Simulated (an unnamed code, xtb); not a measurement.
## Relative energy of two structures of C3HGe−

We compare a, a triplet given by its coordinates, with b, a singlet given by its coordinates. Both are isolated ions in the gas phase, relaxed with PBE0-D3(BJ)/def2-SVPD.

a (Å):

```xyz
5

C    -3.2089   -0.1304    1.9119
C    -3.1694   -1.1533    1.1491
C    -3.1257   -2.2488    0.3255
Ge   -2.7235   -2.2087   -1.5601
H    -3.3411   -3.2227    0.7996
```

Close contacts (Å): C1–C2 1.28, C2–C3 1.37, C3–Ge4 1.93, C3–H5 1.10.

b (Å):

```
atom    x (Å)    y (Å)    z (Å)
   C   1.2060  -1.3591  -0.4863
   C   0.8403  -0.2879   0.0953
   C   0.1079   0.7750   0.7117
  Ge  -1.3492  -0.2476   0.3491
   H   0.5068   1.6979   1.1364
```

Close contacts (Å): C1–C2 1.27, C2–C3 1.43, C2–Ge4 2.20, C3–Ge4 1.82, C3–H5 1.09.

Task: Which of the two would you expect CCSD(T)/def2-SVPD + ΔMP2/def2-TZVPPD electronic energies to favour?

Result: Structure b; the calculation gives E(b) − E(a) = −73.7 kJ/mol.

How the difference moves with the method:

| level | geometry | E(b) − E(a) (kJ/mol) | departure from the last row (kJ/mol) | job, with rough time for the two |
| --- | --- | --- | --- | --- |
| HF/STO-3G | GFN2-xTB | −22.1 | +51.6 | single point, 0.82 s |
| r2SCAN-D4/def2-SVPD | GFN2-xTB | −36.2 | +37.5 | single point, 5.7 s |
| PBE0-D3(BJ)/def2-SVPD | PBE0-D3(BJ)/def2-SVPD | −42.7 | +31.0 | optimisation, 48 s |
| HF/def2-SVPD | PBE0-D3(BJ)/def2-SVPD | +51.0 | +124.8 | part of the CCSD(T) run |
| MP2/def2-SVPD | PBE0-D3(BJ)/def2-SVPD | −87.7 | −14.0 | part of the CCSD(T) run |
| CCSD(T)/def2-SVPD | PBE0-D3(BJ)/def2-SVPD | −58.1 | +15.6 | single point |
| CCSD(T)/def2-SVPD + ΔMP2/def2-TZVPPD | PBE0-D3(BJ)/def2-SVPD | −73.7 |  | single point, 64 s |

HF/def2-SVPD puts the two in the other order. The largest departure from CCSD(T)/def2-SVPD + ΔMP2/def2-TZVPPD is that of HF/def2-SVPD, 124.8 kJ/mol. The last row adds to CCSD(T) the change of the MP2 difference between the two basis sets, here −15.6 kJ/mol, a large step that makes the value less sure. The triplet state of a needn't be its ground state.

With harmonic frequencies from PBE0-D3(BJ)/def2-SVPD (ideal gas, rigid rotor, one conformer each, 200 K, 1 atm): the zero-point term adds −0.1 kJ/mol; ΔH is −73.9 and ΔG −71.9 kJ/mol.

Open shells are spin-unrestricted. The correlated steps freeze 12 core orbitals; the filled d shell of Ge is correlated, in a basis made for valence electrons. ΔG holds the spin degeneracy. Run with the unnamed code, xtb 6.7.1; the last row on 2 threads of Arm Neoverse V1 on a shared host.
